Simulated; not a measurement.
Coupled-cluster run, C3H6OSi (`O=C1CC[SiH2]1`).

```yaml
crystal:
  periodic: [false, false, false]
  atoms:
    - {symbol: O, position_ang: [-1.286427, 1.895797, -0.992806]}
    - {symbol: C, position_ang: [-0.614083, 0.994160, -0.593976]}
    - {symbol: C, position_ang: [-0.004974, 0.789629, 0.803047]}
    - {symbol: C, position_ang: [0.302018, -0.727825, 0.745270]}
    - {symbol: Si, position_ang: [0.075194, -0.750304, -1.136819]}
    - {symbol: H, position_ang: [-0.661198, 1.123546, 1.611374]}
    - {symbol: H, position_ang: [0.913067, 1.386275, 0.854503]}
    - {symbol: H, position_ang: [1.272030, -1.013879, 1.148127]}
    - {symbol: H, position_ang: [-0.466477, -1.314010, 1.252445]}
    - {symbol: H, position_ang: [-0.808539, -1.773020, -1.759995]}
    - {symbol: H, position_ang: [1.344688, -0.667268, -1.910666]}
basis:
  gaussian: {orbitals: def2-TZVPP}
correlation: {method: ccsd_t}
output: {orbitals: {seedname: orbitals}}
```

```sh
$ dft run in.yaml --threads 4 --pin off --events-out ev --progress --plain
```

Output of the program, abridged:

```
Functional definition: HF
1485 factors; integrals over basis functions are off by at most 9.3e-4 eV
mean field evaluation 1: about -13082.3627 eV, gradient 4.1e1 eV
mean field evaluation 2: about -13082.6456 eV, gradient 4.1e1 eV
mean field evaluation 4: about -13086.8920 eV, gradient 5.5e0 eV
mean field evaluation 8: about -13087.0118 eV, gradient 5.7e-1 eV
mean field evaluation 16: about -13087.0147 eV, gradient 4.2e-6 eV
mean field -13087.01474668 eV, -480.9389212432 hartree, gradient 4.2e-6 eV, S^2 0.000000; 0 other end points of the search recorded, 0 dependent functions left out
9 core orbitals not correlated: weight in the atoms' cores, before any rotation towards them, 1.000 or more for the frozen orbitals, at most 0.000 for the correlated occupied ones
reference -13087.01474668 eV, -480.9389212432 hartree; 14, 14 occupied and 227, 227 virtual orbitals, 1485 factors
second order -22.85660739 eV of doubles, -0.00000000 eV of singles
cycle   1  -23.10716461 eV  change   -2.5e-1 eV  update   1.2e-1
cycle   2  -23.73271306 eV  change   -6.3e-1 eV  update   3.9e-2
cycle   3  -23.90348443 eV  change   -1.7e-1 eV  update   2.1e-2
cycle   4  -23.89129552 eV  change    1.2e-2 eV  update   5.6e-3
cycle   5  -23.88943908 eV  change    1.9e-3 eV  update   2.8e-3
cycle   6  -23.89035900 eV  change   -9.2e-4 eV  update   9.2e-4
cycle   7  -23.89004806 eV  change    3.1e-4 eV  update   4.4e-4
cycle   8  -23.88990836 eV  change    1.4e-4 eV  update   1.6e-4
cycle   9  -23.88995296 eV  change   -4.5e-5 eV  update   8.3e-5
cycle  10  -23.88995985 eV  change   -6.9e-6 eV  update   3.8e-5
cycle  11  -23.88993709 eV  change    2.3e-5 eV  update   2.1e-5
perturbative correction -1.06582285 eV, -0.0391682674 hartree
Total energy: -13111.97050662 eV, -481.8560285056 hartree
```

Run time 62 s (4 threads of a server CPU on a shared host); peak host memory 5.4 GiB.

MP2 recovers 91.6 % of the CCSD(T) correlation energy and the triples give 4.3 %; T1 = 0.0148.

Hardware for the timed run behind this: 4 threads of virtual AMD Turin. The machine was shared with other jobs. The program was a development build.
